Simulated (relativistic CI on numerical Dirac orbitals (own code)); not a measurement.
Electric-dipole lines of Mt⁵⁹⁺

Computed by Dirac-Coulomb-Breit CI, KLI orbitals optimised for each configuration, QED by a radiative potential, unscaled Slater integrals (own radial code, finite nucleus).

Configuration list (outside the closed core [Ar] 3d10): 4s²4p⁶4d¹⁰4f⁴, 4s²4p⁶4d¹⁰4f³5s, 4s²4p⁵4d¹⁰4f⁵, 4s²4p⁶4d¹⁰4f²5s², 4s4p⁶4d¹⁰4f⁵, 4s²4p⁶4d¹⁰4f²5s5p, 4s²4p⁶4d¹⁰4f³5d, 4s²4p⁶4d⁹4f³5s², 4s²4p⁶4d¹⁰4f²5p², 4s²4p⁶4d¹⁰4f³6s. Levels of other configurations are missing.

```tsv
λ vac (Å)	Lower	Upper	A (s⁻¹)	log gf	S velocity/length
17.138	4s²4p⁶4d¹⁰4f⁴ ³F2 [2]	4s²4p⁶4d¹⁰4f³5s ³D°1 [137]	3.67e+07	-5.31	2.72
17.140	4s²4p⁶4d¹⁰4f⁴ ³F2 [2]	4s²4p⁶4d¹⁰4f³5s ³D°2 [136]	1.96e+07	-5.36	2.71
17.157	4s²4p⁶4d¹⁰4f⁴ ³H4 [1]	4s²4p⁶4d¹⁰4f³5s ³G°3 [125]	2.20e+07	-5.17	2.71
17.164	4s²4p⁶4d¹⁰4f⁴ ⁵I4 [5]	4s²4p⁶4d¹⁰4f³5s ³G°4 [148]	1.09e+07	-5.36	2.71
17.172	4s²4p⁶4d¹⁰4f⁴ ³H4 [1]	4s²4p⁶4d¹⁰4f³5s ¹G°4 [122]	1.25e+07	-5.30	2.74
17.217	4s²4p⁶4d¹⁰4f⁴ ³K6 [7]	4s²4p⁶4d¹⁰4f³5s ¹H°5 [150]	2.55e+07	-4.90	2.74
17.257	4s²4p⁶4d¹⁰4f⁴ ³M8 [9]	4s²4p⁶4d¹⁰4f³5s ³I°7 [149]	9.38e+06	-5.20	2.76
17.290	4s²4p⁶4d¹⁰4f⁴ ³H4 [1]	4s²4p⁶4d¹⁰4f³5s ⁵I°4 [116]	8.75e+06	-5.45	2.74
17.344	4s²4p⁶4d¹⁰4f⁴ ³L8 [32]	4s²4p⁶4d¹⁰4f³5s ³I°7 [179]	2.08e+07	-4.85	2.78
17.774	4s²4p⁶4d¹⁰4f⁴ ³F4 [15]	4s²4p⁶4d¹⁰4f³5s ³F°4 [140]	2.48e+07	-4.98	2.88
17.916	4s²4p⁶4d¹⁰4f⁴ ⁵F1 [6]	4s²4p⁶4d¹⁰4f³5s ³D°1 [137]	3.99e+07	-5.24	2.95
18.001	4s²4p⁶4d¹⁰4f⁴ ³G3 [10]	4s²4p⁶4d¹⁰4f³5s ⁵D°3 [134]	2.13e+07	-5.14	2.99
18.031	4s²4p⁶4d¹⁰4f⁴ ³F3 [20]	4s²4p⁶4d¹⁰4f³5s ³D°3 [141]	3.83e+07	-4.88	2.96
18.063	4s²4p⁶4d¹⁰4f⁴ ³F2 [2]	4s²4p⁶4d¹⁰4f³5s ³F°3 [113]	2.21e+07	-5.12	2.98
18.072	4s²4p⁶4d¹⁰4f⁴ ³H5 [19]	4s²4p⁶4d¹⁰4f³5s ³F°4 [140]	2.10e+07	-5.03	2.95
18.097	4s²4p⁶4d¹⁰4f⁴ ⁵I4 [5]	4s²4p⁶4d¹⁰4f³5s ¹G°4 [122]	1.25e+07	-5.26	3.04
18.114	4s²4p⁶4d¹⁰4f⁴ ³M8 [9]	4s²4p⁶4d¹⁰4f³5s ³K°8 [126]	1.75e+07	-4.83	3.01
18.130	4s²4p⁶4d¹⁰4f⁴ ⁵G3 [12]	4s²4p⁶4d¹⁰4f³5s ⁵G°4 [128]	1.63e+07	-5.14	3.01
18.154	4s²4p⁶4d¹⁰4f⁴ ³F4 [15]	4s²4p⁶4d¹⁰4f³5s ³H°4 [139]	1.83e+07	-5.09	3.08
18.155	4s²4p⁶4d¹⁰4f⁴ ³I5 [14]	4s²4p⁶4d¹⁰4f³5s ³I°5 [135]	1.81e+07	-5.01	3.05
18.173	4s²4p⁶4d¹⁰4f⁴ ³F4 [15]	4s²4p⁶4d¹⁰4f³5s ³G°5 [138]	4.03e+07	-4.66	3.07
18.204	4s²4p⁶4d¹⁰4f⁴ ¹N10 [42]	4s²4p⁶4d¹⁰4f³5s ³L°9 [163]	1.88e+07	-4.75	2.98
18.245	4s²4p⁶4d¹⁰4f⁴ ³F2 [2]	4s²4p⁶4d¹⁰4f³5s ³D°2 [111]	2.04e+07	-5.29	3.10
18.341	4s²4p⁶4d¹⁰4f⁴ ¹L8 [51]	4s²4p⁶4d¹⁰4f³5s ¹L°8 [165]	3.30e+07	-4.55	3.09
18.348	4s²4p⁶4d¹⁰4f⁴ ³G4 [17]	4s²4p⁶4d¹⁰4f³5s ³H°4 [139]	2.71e+07	-4.91	3.07
18.357	4s²4p⁶4d¹⁰4f⁴ ³F4 [15]	4s²4p⁶4d¹⁰4f³5s ⁵G°3 [129]	3.56e+07	-4.90	3.13
18.464	4s²4p⁶4d¹⁰4f⁴ ³H5 [19]	4s²4p⁶4d¹⁰4f³5s ³H°4 [139]	2.06e+07	-5.02	3.16
18.477	4s²4p⁶4d¹⁰4f⁴ ³H6 [18]	4s²4p⁶4d¹⁰4f³5s ³I°5 [135]	1.61e+07	-5.04	3.11
18.720	4s²4p⁶4d¹⁰4f⁴ ³P0 [3]	4s²4p⁶4d¹⁰4f³5s ³D°1 [110]	2.39e+07	-5.42	3.14
19.306	4s²4p⁶4d¹⁰4f⁴ ³F4 [15]	4s²4p⁶4d¹⁰4f³5s ³F°3 [113]	2.27e+07	-5.05	3.52
```

Terms are leading LS components. Brackets give the number of a level in order of energy, since labels repeat. The list gives strong lines, with weight on those to low levels, among the lowest 200 of 2929 levels, so that lines to higher ones, which can be the strongest, are missing. Levels whose partners in the same complex of configurations lie outside the list can be far off, and so can their lines. Rates are taken at the computed energies, electric ones in the length gauge. A velocity-to-length ratio far from 1 marks an uncertain rate.

At this charge energies of transitions that change n are usually good to better than 1 %, and those within a shell (Δn = 0) to a few per cent.

LS names give the leading component of a level, which can be under half, so a name can repeat, a term be missing and a line seem to break the LS rules.

Run time: the run behind this took 1.5 s (wall time) on one thread (processor not recorded).
